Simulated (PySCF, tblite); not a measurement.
Isomers of C5H3N2O (doublet state), one GFN2-xTB conformer each. Single-point energies are computed at B3LYP/pcH-1 (PySCF, gas phase, no added dispersion term), electronic only. GFN2-xTB treats the open shell by occupation alone, and not every SCF solution was tested for stability.

Question: Rank them by B3LYP/pcH-1 energy, lowest first (kJ/mol).
A. `[N:1]#[C:2]/[C:3]=[CH:4]\[O:5][CH2:6][C:7]#[N:8]` (doublet state) with C3–C4–O5–C6 0°, C4–O5–C6–C7 -179°
B. `N#C[C@@H]1[CH]O[C@H]1C#N` [radical]

Answer: A (0.0), B (13.2).

As drawn, the higher has a four-membered ring, which the lower lacks. Neighbours under 21 kJ/mol apart (N#C/[C]=C\OCC#N and N#C[C@@H]1[CH]O[C@H]1C#N) can change places with a better method, another conformer or zero-point energy. GFN2-xTB itself gives, in the same order: 10.9, 0.0. GFN2-xTB puts N#C[C@@H]1[CH]O[C@H]1C#N lowest instead.

Q: What happens when harmonic zero-point energies from GFN2-xTB frequencies are added?

A: 
```csv
SMILES,ZPE (kJ/mol),electronic (kJ/mol),with ZPE (kJ/mol)
N#C/[C]=C\OCC#N,174.9,0.0,0.0
N#C[C@@H]1[CH]O[C@H]1C#N,180.2,13.2,18.5
```

The zero-point energies span 5.3 kJ/mol. The order is unchanged.

Wall time of the runs with 11 atoms in the input: PySCF (2 runs), 56 to 67 s each. They ran on one thread of AMD EPYC or Intel Xeon at 2.7 GHz. Each time covers all that its run computed. The hosts were shared with other jobs.
